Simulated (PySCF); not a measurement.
## [Fe(NCO)6]3-: what the settings change

The complex [Fe(NCO)6]3- (charge -3) contains Fe(III), shell d5. The structure is a PBE0-D3(BJ)/def2-SVP, IEF-PCM water geometry optimised for multiplicity 6; coordination octahedral, point group C2, metal–donor distances 2.08 Å.

```
19

Fe    0.0000    0.0000    0.0000
N     0.0024    2.0777    0.0020
C     0.0259    3.2651    0.0162
O     0.0481    4.4646    0.0298
N    -0.0003   -2.0790    0.0006
C    -0.0072   -3.2666    0.0127
O    -0.0136   -4.4665    0.0241
N     0.0019   -0.0005    2.0791
C     0.0126   -0.0394    3.2661
O     0.0226   -0.0761    4.4654
N     0.0005   -0.0019   -2.0791
C     0.0394   -0.0126   -3.2661
O     0.0761   -0.0226   -4.4654
N     2.0790    0.0003   -0.0006
C     3.2666    0.0072   -0.0127
O     4.4665    0.0136   -0.0241
N    -2.0777   -0.0024   -0.0020
C    -3.2651   -0.0259   -0.0162
O    -4.4646   -0.0481   -0.0298
```

Method (PySCF 2.14, density fitting): CASSCF(5,5) with orbitals averaged over all microstates of the shell, strongly contracted NEVPT2 on the averaged canonical orbitals; basis x2c-TZVPall on the metal, x2c-SVPall elsewhere; spin-free X2C; IEF-PCM water; spin-orbit coupling by state interaction with the mean-field operator over all roots.

Base run: NEVPT2 ground state 6A (from 6A1g), next 4B (from 4T1g) at 19055, then 4T1g-like at 19075 cm⁻¹, 10Dq(CASSCF) 10900, B(CASSCF) 1165, ζ 440 cm⁻¹, g 2.002 2.002 2.002, μeff(300 K) 5.92 μB.

**Question.** What happens with orbitals averaged over the highest spin alone?

**Answer.** NEVPT2 ground state 6A (from 6A1g), next 4B (from 4T1g) at 21010, then 4T1g-like at 21028 cm⁻¹, 10Dq(CASSCF) 10709, B(CASSCF) 1229, ζ 460 cm⁻¹, g 2.002 2.002 2.002, μeff(300 K) 5.92 μB.

NEVPT2 on the d shell alone tends to put d–d bands too high for such charged or covalently bound ions.

Of two timed runs behind this (inputs of 19 atoms), the shorter took 89 s of wall time and the longer 91 s, on one thread of Arm Neoverse V2. The hosts were shared with other jobs.
